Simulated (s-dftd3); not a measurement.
CH3, charge +1, singlet, at a GFN2-xTB geometry (a state made from the parent by changing its charge); D3(bj) for bp86 (s-dftd3).

Input for s-dftd3:
```
$ s-dftd3 mol.xyz --bj bp86 --json dftd3.json --noedisp --grad

# file mol.xyz
4

C      0.00000000     0.00000000     0.00000000
H      1.08014530    -0.22160089     0.00160170
H     -0.73197963    -0.82463006    -0.00380554
H     -0.34816567     1.04623095     0.00220384
```

### Question
Predict the main parts of the log of this s-dftd3 run.

### Answer

```
-----------------------------------
 s i m p l e   D F T - D 3  v1.4.0
-----------------------------------

Rational (Becke-Johnson) damping: bp86-D3(BJ)
---------------------
  s6         1.0000
  s8         3.2822
  s9         0.0000
  a1         0.3946
  a2         4.8516
 alp        14.0000
--------------------

Dispersion energy:      -1.1306104837101E-03 Eh

Gradient norm:           4.5721814767873E-06 Eh/a0
--------------------------------------------------
     #    Z           dE/dx      dE/dy      dE/dz
--------------------------------------------------
     1    6 C    -2.471E-13 -1.463E-13 -9.161E-16
     2    1 H     2.586E-06 -5.305E-07  3.835E-09
     3    1 H    -1.752E-06 -1.974E-06 -9.111E-09
     4    1 H    -8.335E-07  2.505E-06  5.276E-09
--------------------------------------------------

Virial:
--------------------------------------------------
      component           x          y          z
--------------------------------------------------
          x       8.251E-06 -4.747E-11  1.696E-08
          y      -4.747E-11  8.251E-06  2.302E-08
          z       1.696E-08  2.302E-08  9.910E-11
--------------------------------------------------

[Info] JSON dump of results written to 'dftd3.json'
```
